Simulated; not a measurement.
Numerical settings for the einsteinium ion Es3+, [Rn] 5f10. All-electron calculation, Dirac Kohn-Sham, PBE, spin-unpolarised, spherical densities, finite nucleus; open shells fill j = l - 1/2 first; Fermi nuclear charge, rms radius 5.85 fm (estimated from 0.836 A^(1/3) + 0.57 fm). Program: a radial shooting solver on a logarithmic mesh with Libxc functionals. The defaults (mesh step 0.008 in ln r, mesh end at 40 bohr or more with all orbitals vanishing there, Anderson mixing 0.5 over 9 steps, residual threshold near 1e-9 with the energy settled to 1e-9 hartree or 1e-11 of itself, here a cap of 62 iterations) give E = -33968.050 hartree and 5f7/2 at -32.544 eV in 15 iterations. Run on one thread of a shared host, so times are rough (Arm Neoverse V1): 0.21 s of CPU time, 0.21 s wall, 15 iterations on 2259 mesh points. Changes against that run (0 stands for a change within the tolerance of the run):

setting                     iterations  converged  E (mhartree)  e(5f7/2) (meV)  CPU (s)
mesh step in ln r 0.003             16        yes             0               0     0.55
mesh step in ln r 0.005             15        yes             0               0     0.33
mesh step in ln r 0.03              15        yes       +0.0318        -0.00516     0.08
mesh end (bohr) 20                  15        yes             0               0     0.21
mesh end (bohr) 3                   15        yes          +544       +5.35e+03     0.19
residual threshold 0.01              9        yes      +0.00715           -43.3     0.16
residual threshold 0.001             9        yes      +0.00715           -43.3     0.16
mixing 0.01                         24        yes             0               0     0.32
linear mixing, mixing 0.05          62         no         +2.86            -666     0.74
linear mixing, mixing 0.2           62         no             0        -0.00873     0.62
mixing history 3                    18        yes             0               0     0.23
iteration cap 3                      3         no          +280       +1.64e+03     0.06

Settings that end as converged yet miss the energy by more than 1 mhartree: mesh end (bohr) 3 (+0.544 hartree). A mesh that ends early acts as a hard wall.
